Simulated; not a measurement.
Reaction (ligand exchange at the Si–C bond): `CN1BC1[SiH3]` + `C1NCS1` → `[SiH3]N1CSC1` + `CN1BC1`

Calculated with an electronic-structure code (gas phase, PBE0-D4/def2-TZVP geometries, no zero-point term in ΔE). CCSD(T)/CBS adds triple-zeta CCSD(T) − MP2 to the extrapolated MP2 energy (def2 sets, frozen cores). DFT in def2-TZVPP.

```tsv
level	ΔE (kJ/mol)
r2SCAN-D4	-46.4
PBE	-41.1
PBE0	-44.1
SCS-MP2/def2-TZVPP	-52.4
```

Q: What does CCSD(T)/CBS give? (Estimate.)

A: The calculation gave: -47.5 kJ/mol. The listed levels differ from it by 1.1, 6.4, 3.4, -4.9 kJ/mol.

Largest T1 diagnostic among the species: 0.013.

In def2-TZVPP, CCSD(T) changes the Hartree–Fock value by +9.7 kJ/mol (the triples alone add +1.8 kJ/mol) and MP2 changes it by +6.6 kJ/mol.

CCSD(T)/CBS has its own doubt, a few kJ/mol and more with outer-core shells, so smaller differences from it don't rank the levels.

Wall times of runs on species here: CCSD(T)/def2-TZVPP single point (4 runs), 29 s to 2.8 min each. They ran on 2 to 4 threads of Arm Neoverse V2 or Intel Xeon Platinum 8488C. Shared hosts; development build.
